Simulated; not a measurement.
All-electron atom: the chromium ion Cr15+ in [He] 2s2 2p5 (the NIST ground configuration).

All-electron calculation, scalar-relativistic Kohn-Sham, BLYP, spin-polarised, spherical densities, finite nucleus; open shells are filled with parallel spins first; Fermi nuclear charge, rms radius 3.6452 fm. Program: a radial shooting solver on a logarithmic mesh with Libxc functionals.

Energy parts (eV):
| part | energy |
|---|---|
| total | -25213.719 |
| kinetic | 25506.090 |
| electron-nucleus | -54775.861 |
| Hartree | 4991.344 |
| exchange-correlation | -935.292 |

Orbitals (lengths in bohr, moments of r in powers of bohr; r(max) is where P^2 peaks):
orbital,occ.,eigenvalue (eV),<r^4>,r(max),<1/r>
1s up,1,-6437.166,0.00007529,0.04159,23.90
1s down,1,-6433.392,0.00007512,0.04158,23.91
2s up,1,-1160.149,0.01531,0.2391,5.227
2s down,1,-1153.676,0.01545,0.2394,5.213
2p up,3,-1064.366,0.01125,0.1925,5.129
2p down,2,-1056.765,0.01141,0.1929,5.117

The highest occupied level is 2p down at -1056.8 eV. Spin moment in Bohr magnetons: 1.

Run time: the calculation behind this took 0.11 s on one thread (processor not recorded).
